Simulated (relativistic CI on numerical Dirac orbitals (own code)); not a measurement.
# Electric-dipole lines of Bk⁴¹⁺

These numbers are calculated, not measured: Dirac-Coulomb-Breit CI, orbitals from a KLI potential per configuration, QED by a radiative potential, unscaled Slater integrals (own radial code, finite nucleus).

CI space (outside the closed core [Ar] 3d10): 4s2.4p6.4d10.4f10, 4s2.4p6.4d9.4f11, 4s2.4p6.4d10.4f9.5s, 4s2.4p6.4d8.4f12, 4s2.4p6.4d10.4f8.5s2, 4s2.4p5.4d10.4f11, 4s.4p6.4d10.4f11, 4s2.4p4.4d10.4f12, 4s2.4p5.4d9.4f12, 4p6.4d10.4f12, 4s.4p6.4d9.4f12. Levels of other configurations are missing.

```
λ vac (nm)                        Lower                            Upper   A (s⁻¹)        gf  Branching (%)
    3.6289   4s2.4p6.4d10.4f10 5I_8 [1]  4s2.4p6.4d10.4f9.5s 3K°_8 [199]  1.41e+06  4.74e-06           49.7
    3.6452   4s2.4p6.4d10.4f10 5I_8 [1]  4s2.4p6.4d10.4f9.5s 5M°_9 [188]  1.06e+06  4.01e-06           51.9
    3.6474   4s2.4p6.4d10.4f10 5I_8 [1]  4s2.4p6.4d10.4f9.5s 3K°_8 [185]  1.65e+06  5.60e-06           24.0
    3.7041   4s2.4p6.4d10.4f10 3G_5 [2]  4s2.4p6.4d10.4f9.5s 5H°_6 [195]  1.18e+06  3.16e-06           27.5
    3.7244   4s2.4p6.4d10.4f10 3D_2 [3]  4s2.4p6.4d10.4f9.5s 5F°_3 [189]  1.96e+06  2.86e-06           22.1
    3.7430   4s2.4p6.4d10.4f10 3G_5 [2]  4s2.4p6.4d10.4f9.5s 5H°_5 [170]  1.34e+06  3.09e-06           18.1
    3.7582   4s2.4p6.4d10.4f10 3H_6 [4]  4s2.4p6.4d10.4f9.5s 3I°_7 [187]  1.14e+06  3.62e-06           30.6
    3.7587   4s2.4p6.4d10.4f10 5I_8 [1]  4s2.4p6.4d10.4f9.5s 3K°_8 [148]  7.80e+05  2.81e-06           14.7
    3.8066   4s2.4p6.4d10.4f10 5I_7 [7]  4s2.4p6.4d10.4f9.5s 3K°_7 [194]  3.43e+06  1.12e-05           36.1
    3.8085   4s2.4p6.4d10.4f10 5I_8 [1]  4s2.4p6.4d10.4f9.5s 3K°_8 [135]  6.64e+05  2.45e-06           33.7
    3.8318   4s2.4p6.4d10.4f10 5I_8 [1]  4s2.4p6.4d10.4f9.5s 5K°_9 [128]  7.29e+05  3.05e-06           54.4
    3.8355   4s2.4p6.4d10.4f10 5I_7 [7]  4s2.4p6.4d10.4f9.5s 3I°_6 [176]  1.83e+06  5.26e-06           30.1
    3.8458   4s2.4p6.4d10.4f10 5I_7 [7]  4s2.4p6.4d10.4f9.5s 5I°_7 [171]  1.20e+06  3.98e-06           24.8
    3.8492   4s2.4p6.4d10.4f10 3H_6 [4]  4s2.4p6.4d10.4f9.5s 3H°_6 [158]  1.81e+06  5.24e-06           24.1
    3.8605   4s2.4p6.4d10.4f10 3H_6 [4]  4s2.4p6.4d10.4f9.5s 3G°_5 [154]  1.42e+06  3.48e-06           18.3
    3.8974  4s2.4p6.4d10.4f10 5F_5 [10]  4s2.4p6.4d10.4f9.5s 3H°_5 [183]  1.96e+06  4.92e-06           21.0
    3.9723   4s2.4p6.4d10.4f10 3D_2 [3]  4s2.4p6.4d10.4f9.5s 3F°_3 [120]  3.21e+06  5.32e-06           30.2
    3.9755   4s2.4p6.4d10.4f10 3G_5 [2]  4s2.4p6.4d10.4f9.5s 3F°_4 [119]  1.57e+06  3.35e-06           30.8
    3.9913   4s2.4p6.4d10.4f10 3D_2 [3]  4s2.4p6.4d10.4f9.5s 3F°_2 [117]  5.13e+06  6.12e-06           55.0
    3.9994   4s2.4p6.4d10.4f10 3D_2 [3]  4s2.4p6.4d10.4f9.5s 3D°_3 [116]  2.12e+06  3.57e-06           18.5
    4.0608   4s2.4p6.4d10.4f10 3G_5 [2]  4s2.4p6.4d10.4f9.5s 3G°_5 [113]  4.61e+06  1.25e-05           34.7
    4.0624  4s2.4p6.4d10.4f10 1L_8 [29]  4s2.4p6.4d10.4f9.5s 3L°_8 [169]  2.58e+06  1.09e-05           41.6
    4.0726   4s2.4p6.4d10.4f10 3F_4 [6]  4s2.4p6.4d10.4f9.5s 3D°_3 [116]  4.18e+06  7.28e-06           36.4
    4.0916   4s2.4p6.4d10.4f10 3G_5 [2]  4s2.4p6.4d10.4f9.5s 5G°_6 [111]  2.34e+06  7.65e-06           33.2
    4.1039   4s2.4p6.4d10.4f10 1D_2 [8]  4s2.4p6.4d10.4f9.5s 3F°_3 [120]  3.02e+06  5.34e-06           28.4
    4.1366   4s2.4p6.4d10.4f10 3F_4 [5]  4s2.4p6.4d10.4f9.5s 3G°_5 [113]  3.84e+06  1.08e-05           28.9
    4.1500   4s2.4p6.4d10.4f10 3F_4 [6]  4s2.4p6.4d10.4f9.5s 3G°_5 [113]  1.79e+06  5.08e-06           13.5
    4.1713   4s2.4p6.4d10.4f10 3F_4 [6]  4s2.4p6.4d10.4f9.5s 3F°_4 [112]  4.26e+06  1.00e-05           64.4
    4.1973   4s2.4p6.4d10.4f10 3F_4 [6]  4s2.4p6.4d10.4f9.5s 5F°_5 [110]  1.72e+06  4.99e-06           45.4
    4.2016   4s2.4p6.4d10.4f10 1D_2 [8]  4s2.4p6.4d10.4f9.5s 3P°_2 [114]  3.22e+06  4.26e-06           48.8
```

Terms are leading LS components. Brackets give the number of a level in order of energy, since labels repeat. The list gives strong lines, with weight on those to low levels, without lines whose two gauges differ by over a factor of 2.5, among the lowest 200 of 2989 levels, so that lines to higher ones, which can be the strongest, are missing. Levels whose partners in the same complex of configurations lie outside the list can be far off, and so can their lines. Rates are taken at the computed energies, electric ones in the length gauge.

At this charge energies of transitions that change n are usually good to better than 1 %, and those within a shell (Δn = 0) to a few per cent.

LS names give the leading component of a level, which can be under half, so a name can repeat, a term be missing and a line seem to break the LS rules.

Cost: the run behind this took 1.2 s on one thread (processor not recorded).
